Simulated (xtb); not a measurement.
xtb input:

```bash
xtb mol.xyz --gfn 1 --sp --chrg 0 --uhf 0
```
mol.xyz:
```
15

C      1.71586025    -0.61535623    -0.70207511
Ge    -0.00029993     0.00086406     0.00187840
C     -1.47721732    -0.22328738    -1.27515731
N     -0.45325784    -1.01490590     1.48084657
N      0.28886294     1.76027425     0.53894295
H      1.64059450    -1.65929585    -1.00468061
H      2.01789322    -0.02082513    -1.56521559
H      2.48390979    -0.52756061     0.06620419
H     -2.40611395     0.16641151    -0.85657925
H     -1.61686378    -1.27855819    -1.51174193
H     -1.26393474     0.31699392    -2.19780674
H      0.06579089    -0.78559645     2.31849731
H     -1.43962915    -1.02032877     1.70310355
H      0.78318323     2.33549539    -0.13121742
H     -0.53632538     2.25989765     0.84419588
```

Q: Predict the final energy.

A: -17.69557 Eh (GFN1-xTB).
